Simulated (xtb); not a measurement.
Relaxation of In(Me)2(Et) (reference geometry (rough xTB geometry)). Method: GFN2-xTB as run in xtb.

```bash
xtb start.xyz --gfn 2 --chrg 0 --uhf 0 --ohess vtight --cycles 600 --iterations 500
```

```xyz
16

In    -0.395821     0.386365     0.393515
C     -1.948422     0.954193    -1.135084
H     -1.525085     1.640770    -1.867741
H     -2.793380     1.434751    -0.643536
H     -2.304555     0.066746    -1.658102
C     -0.918215     0.321082     2.583508
H     -0.164347    -0.239008     3.135831
H     -1.888173    -0.156071     2.719986
H     -0.969852     1.332428     2.985642
C      1.704368    -0.150515    -0.282228
C      1.687584    -1.256525    -1.332146
H      2.281604    -0.463340     0.592230
H      2.184325     0.743860    -0.691630
H      1.100276    -0.955484    -2.201772
H      1.249456    -2.169861    -0.926232
H      2.700054    -1.489429    -1.672121
```

Output:

```
   -------------------------------------------------
          |                Calculation Setup                |
           -------------------------------------------------

          program call               : xtb start.xyz --gfn 2 --chrg 0 --uhf 0 --ohess vtight --cycles 600 --iterations 500
          coordinate file            : start.xyz


           -------------------------------------------------
          |                 G F N 2 - x T B                 |
           -------------------------------------------------

        Reference                      10.1021/acs.jctc.8b01176
      * Hamiltonian:
        H0-scaling (s, p, d)           1.850000    2.230000    2.230000
        zeta-weighting                 0.500000
      * Dispersion:
        s8                             2.700000
        a1                             0.520000
        a2                             5.000000
        s9                             5.000000
      * Repulsion:
        kExp                           1.500000    1.000000
        rExp                           1.000000
      * Coulomb:
        alpha                          2.000000
        third order                    shell-resolved
        anisotropic                    true
        a3                             3.000000
        a5                             4.000000
        cn-shift                       1.200000
        cn-exp                         4.000000
        max-rad                        5.000000


          ...................................................
          :                      SETUP                      :
          :.................................................:
          :  # basis functions                  37          :
          :  # atomic orbitals                  36          :
          :  # shells                           22          :
          :  # electrons                        30          :
          :  max. iterations                   500          :
          :  Hamiltonian                  GFN2-xTB          :
          :  restarted?                      false          :
          :  GBSA solvation                  false          :
          :  PC potential                    false          :
          :  electronic temp.          300.0000000     K    :
          :  accuracy                    1.0000000          :
          :  -> integral cutoff          0.2500000E+02      :
          :  -> integral neglect         0.1000000E-07      :
          :  -> SCF convergence          0.1000000E-05 Eh   :
          :  -> wf. convergence          0.1000000E-03 e    :
          :  Broyden damping             0.4000000          :
          :  net charge                          0          :
          :  unpaired electrons                  0          :
          ...................................................

 iter      E             dE          RMSdq      gap      omega  full diag
   1    -15.4578752 -0.154579E+02  0.146E+01    3.21       0.0  T
   2    -15.5146280 -0.567528E-01  0.610E+00    3.50       1.0  T
   3    -15.5072109  0.741713E-02  0.385E+00    3.24       1.0  T
   4    -15.5162422 -0.903138E-02  0.197E+00    3.45       1.0  T
   5    -15.5187527 -0.251048E-02  0.198E-01    3.41       1.0  T
   6    -15.5187837 -0.309597E-04  0.122E-01    3.41       1.0  T
   7    -15.5187936 -0.990417E-05  0.557E-02    3.41       1.0  T
   8    -15.5187941 -0.460030E-06  0.338E-02    3.42       1.0  T
   9    -15.5187970 -0.293902E-05  0.121E-02    3.41       2.1  T
  10    -15.5187972 -0.216095E-06  0.197E-03    3.41      12.7  T
  11    -15.5187972 -0.941712E-09  0.506E-04    3.41      49.4  T
  12    -15.5187972 -0.197373E-09  0.393E-05    3.41     636.5  T

   *** convergence criteria satisfied after 12 iterations ***

         #    Occupation            Energy/Eh            Energy/eV
      -------------------------------------------------------------
         1        2.0000           -0.5963205             -16.2267
       ...           ...                  ...                  ...
         9        2.0000           -0.4565209             -12.4226
        10        2.0000           -0.4560806             -12.4106
        11        2.0000           -0.4546795             -12.3725
        12        2.0000           -0.4495484             -12.2328
        13        2.0000           -0.4285545             -11.6616
        14        2.0000           -0.3666444              -9.9769
        15        2.0000           -0.3562449              -9.6939 (HOMO)
        16                         -0.2308070              -6.2806 (LUMO)
        17                         -0.1455224              -3.9599
        18                          0.0054209               0.1475
        19                          0.0136603               0.3717
        20                          0.0169613               0.4615
       ...                                ...                  ...
[...]
   center of mass at/Å    :       -0.2985619       0.1661154       0.2555747
  moments of inertia/u·Å² :        0.1366932E+03   0.2646205E+03   0.3886324E+03
rotational constants/cm⁻¹ :        0.1233246E+00   0.6370495E-01   0.4337681E-01

 * 12 selected distances

     #   Z          #   Z                                           value/Å
     2   6 C        3   1 H                                       1.0897295
     2   6 C        4   1 H                                       1.0889908 (min)
     2   6 C        5   1 H                                       1.0898329
     6   6 C        7   1 H                                       1.0900083
     6   6 C        8   1 H                                       1.0893814
     6   6 C        9   1 H                                       1.0896627
    10   6 C       11   6 C                                       1.5222189 (max)
    10   6 C       12   1 H                                       1.0938040
    10   6 C       13   1 H                                       1.0937259
    11   6 C       14   1 H                                       1.0913881
    11   6 C       15   1 H                                       1.0914328
    11   6 C       16   1 H                                       1.0926421

 * 2 distinct bonds (by element types)

   Z      Z             #   av. dist./Å        max./Å        min./Å
   1 H    6 C          11     1.0909635     1.0938040     1.0889908
   6 C    6 C           1     1.5222189     1.5222189     1.5222189

           -------------------------------------------------
          |               Frequency Printout                |
           -------------------------------------------------
 projected vibrational frequencies (cm⁻¹)
eigval :       -0.00    -0.00    -0.00     0.00     0.00     0.00
eigval :        8.90    33.43    37.83    66.33    87.96    92.97
eigval :      191.32   205.50   369.73   432.62   445.41   535.17
eigval :      547.57   564.46   614.16   620.76   909.88   966.45
eigval :     1054.59  1173.14  1198.70  1214.09  1218.82  1403.64
eigval :     1449.24  1449.86  1454.33  1455.30  1457.60  1490.37
eigval :     1496.12  2910.42  2923.10  2957.79  2965.50  2969.71
eigval :     2971.78  2973.26  2974.37  2976.09  2980.01  2984.63
 reduced masses (amu)
   1: 65.20   2: 34.24   3: 75.71   4: 65.39   5: 16.84   6: 13.02   7:  3.83   8:  6.97
   9:  1.41  10: 19.90  11: 32.79  12: 17.71  13: 22.01  14:  4.49  15: 10.00  16: 24.93
Molecule has no symmetry elements
It seems to be the C1 point group
  17: 28.24  18:  2.36  19:  2.39  20:  3.30  21:  5.07  22:  4.41  23:  1.53  24:  2.15
  25: 10.15  26:  4.54  27:  2.89  28:  2.74  29:  3.85  30:  2.91  31:  1.69  32:  1.71
  33:  1.71  34:  1.68  35:  1.98  36:  1.57  37:  1.53  38:  2.00  39:  1.49  40:  1.87
  41:  1.36  42:  1.96  43:  1.63  44:  1.76  45:  1.92  46:  1.82  47:  1.68  48:  1.53
 IR intensities (km·mol⁻¹)
   1:  0.00   2:  0.00   3:  0.00   4:  0.00   5:  0.01   6:  0.00   7:  0.01   8:  0.02
   9:  0.02  10:  0.78  11:  0.17  12:  3.28  13:  9.31  14:  0.76  15:  1.78  16: 46.84
  17: 65.18  18:  0.84  19:  1.26  20: 44.60  21: 91.66  22:152.68  23:  0.28  24:  7.59
  25:  1.47  26: 59.30  27: 20.86  28:  2.92  29:  2.92  30:  0.97  31:  1.00  32:  0.01
  33:  0.45  34:  0.57  35:  1.38  36:  0.67  37:  2.26  38: 46.41  39: 47.10  40: 89.52
  41:  2.28  42:  2.52  43: 37.45  44: 58.57  45: 59.29  46: 11.18  47: 62.93  48: 68.74
 Raman intensities (Ä⁴*amu⁻¹)
   1:  0.00   2:  0.00   3:  0.00   4:  0.00   5:  0.00   6:  0.00   7:  0.00   8:  0.00
   9:  0.00  10:  0.00  11:  0.00  12:  0.00  13:  0.00  14:  0.00  15:  0.00  16:  0.00
  17:  0.00  18:  0.00  19:  0.00  20:  0.00  21:  0.00  22:  0.00  23:  0.00  24:  0.00
  25:  0.00  26:  0.00  27:  0.00  28:  0.00  29:  0.00  30:  0.00  31:  0.00  32:  0.00
  33:  0.00  34:  0.00  35:  0.00  36:  0.00  37:  0.00  38:  0.00  39:  0.00  40:  0.00
  41:  0.00  42:  0.00  43:  0.00  44:  0.00  45:  0.00  46:  0.00  47:  0.00  48:  0.00
 output can be read by thermo (or use thermo option).
 writing <g98.out> molden fake output.
 recommended (thermochemical) frequency scaling factor: 1.0
           -------------------------------------------------
          |             Thermodynamic Functions             |
           -------------------------------------------------

c1  symmetry found (for desy threshold:  0.10E+00) used in thermo

          ...................................................
          :                      SETUP                      :
          :.................................................:
          :  # frequencies                          42      :
          :  # imaginary freq.                       0      :
          :  linear?                             false      :
          :  only rotor calc.                    false      :
          :  symmetry                               c1      :
          :  rotational number                       1      :
          :  scaling factor                  1.0000000      :
          :  rotor cutoff                   50.0000000 cm⁻¹ :
          :  imag. cutoff                  -20.0000000 cm⁻¹ :
          :.................................................:

    mode    ω/cm⁻¹     T·S(HO)/kcal·mol⁻¹    T·S(FR)/kcal·mol⁻¹   T·S(vib)
   ------------------------------------------------------------------------
       1      8.90    -2.45742 (  0.10%)    -1.56568 ( 99.90%)    -1.56658
       2     33.43    -1.67396 ( 16.66%)    -1.17521 ( 83.34%)    -1.25831
       3     37.83    -1.60091 ( 24.69%)    -1.13866 ( 75.31%)    -1.25277
       4     66.33    -1.26998 ( 75.59%)    -0.97256 ( 24.41%)    -1.19737
       5     87.96    -1.10460 ( 90.55%)    -0.88899 (  9.45%)    -1.08422
       6     92.97    -1.07229 ( 92.28%)    -0.87259 (  7.72%)    -1.05688
       7    191.32    -0.66039 ( 99.54%)    -0.65891 (  0.46%)    -0.66038
       8    205.50    -0.62114 ( 99.65%)    -0.63775 (  0.35%)    -0.62119
   ------------------------------------------------------------------------

   temp. (K)  partition function   enthalpy   heat capacity  entropy
                                   cal/mol     cal/K/mol   cal/K/mol   J/K/mol
 298.15  VIB  0.166E+06             5073.956     25.009     34.991
         ROT  0.286E+06              888.752      2.981     27.951
         INT  0.475E+11             5962.708     27.989     62.942
         TR   0.222E+28             1481.254      4.968     41.349
         TOT                        7443.9619    32.9576   104.2916   436.3560

       T/K    H(0)-H(T)+PV         H(T)/Eh          T*S/Eh         G(T)/Eh
   ------------------------------------------------------------------------
    298.15    0.118627E-01    0.141338E+00    0.495523E-01    0.917854E-01
   ------------------------------------------------------------------------

         :::::::::::::::::::::::::::::::::::::::::::::::::::::
         ::                  THERMODYNAMIC                  ::
         :::::::::::::::::::::::::::::::::::::::::::::::::::::
         :: total free energy         -15.220347290622 Eh   ::
         ::.................................................::
         :: total energy              -15.312132649009 Eh   ::
         :: zero point energy           0.129474949007 Eh   ::
         :: G(RRHO) w/o ZPVE           -0.037689590620 Eh   ::
         :: G(RRHO) contrib.            0.091785358386 Eh   ::
         :::::::::::::::::::::::::::::::::::::::::::::::::::::

optimized geometry written to: xtbopt.xyz


           -------------------------------------------------
          | TOTAL ENERGY              -15.312132649009 Eh   |
          | TOTAL ENTHALPY            -15.170794991585 Eh   |
          | TOTAL FREE ENERGY         -15.220347290622 Eh   |
          | GRADIENT NORM               0.000643406253 Eh/α |
          | HOMO-LUMO GAP               3.405935356293 eV   |
           -------------------------------------------------
```

xtb reports convergence. The final gradient norm is 0.00064 Eh/bohr, above the vtight target but within ordinary convergence criteria, and there are no imaginary frequencies.
